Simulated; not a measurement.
```yaml
crystal:
  periodic: [true, true, true]
  atoms:
    - {symbol: Cd, position_ang: [0.000259, -0.048912, -0.325611]}
    - {symbol: C, position_ang: [-0.011198, 0.000884, 1.780702]}
    - {symbol: H, position_ang: [0.080378, 1.036136, 2.132650]}
    - {symbol: H, position_ang: [0.827805, -0.587201, 2.175354]}
    - {symbol: H, position_ang: [-0.950408, -0.423732, 2.158774]}
    - {symbol: N, position_ang: [0.010511, -0.285742, -2.351256]}
    - {symbol: H, position_ang: [0.837485, 0.139853, -2.779600]}
    - {symbol: H, position_ang: [-0.794851, 0.168714, -2.791003]}
basis:
  gaussian: {orbitals: STO-3G}
hamiltonian: {xc: {name: B97M-V}}
```

```sh
$ dft run in.yaml --threads 4 --pin off --events-out ev --progress --plain --max-ram 3916MiB
```

Output, abridged:

```
Error: YAML parse error: error: line 2 column 3: crystal: missing field `lattice` (a structure is typed as `lattice` and `atoms`, a molecule's as `atoms` in Å alone, or read from a run's directory, `checkpoint`)
 --> <input>:2:3
1 | crystal:
2 |   periodic: [true, true, true]
3 |   atoms:
4 |     - {symbol: Cd, position_ang: [0.000259, -0.048912, -0.325611]}
```

In this input the species is marked periodic without a cell. The input was rejected before any iteration.

Time and hardware: the calculation behind this (8 atoms in its input) lasted 0.05 s of wall time on 4 threads of Intel Xeon at 2.5 GHz. The host was shared, so the time is rough. The program was a development build.
